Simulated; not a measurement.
Reactions of `N[SiH2]C=O`.

Computed with an electronic-structure code on PBE0-D4/def2-TZVP structures; ΔE is electronic, products minus reactants. CBS: MP2 limit from def2 TZ/QZ plus the TZ coupled-cluster correction, frozen cores. This one scheme is used for every species. def2 core potentials past Kr. For As, Nb outer-core shells are correlated without core-valence functions, which leaves a few kJ/mol of doubt a bond. Scalar relativity is left out up to krypton. One conformer a species, not always the lowest.

(1) Order these by ΔE at CCSD(T)/CBS, lowest first. (Best estimate.)
A. `N[SiH2]C=O` + `C=CS` → `C=CS[SiH2]N` + `C=O`
B. `N[SiH2]C=O` → `C=O` + `N[SiH]`
C. `N[SiH2]C=O` + `O[AsH2]` → `N[SiH]([AsH2])C=O` + H₂O
D. `N[SiH2]C=O` → `N=C[SiH2]O`
E. `N[SiH2]C=O` + `[F][Nb]([F])([F])=[S]` → `O=C[SiH2]F` + `[NH2][Nb]([F])([F])=[S]`
F. `N[SiH2]C=O` → `OC1N[SiH2]1`
G. `N[SiH2]C=O` → `CO[Si]N`
H. `N[SiH2]C=O` + `N[SiH](N)O` → `N[SiH2]N[SiH](N)O` + `C=O`

Largest T1 diagnostic: 0.023, for `[F][Nb]([F])([F])=[S]`.

Results:

(1) G (-1.08 eV), H (-0.99 eV), A (-0.86 eV), C (-0.77 eV), D (-0.57 eV), E (-0.21 eV), F (+1.34 eV), B (+1.47 eV).

Wall times of runs on species here: PBE0-D4/def2-TZVP vibrational analysis (14 runs), 0.8 s to 3.8 min each. They ran on 2 to 4 threads of various AMD EPYC, Arm Neoverse and Intel Xeon processors (where recorded). Some shared hosts; development build.
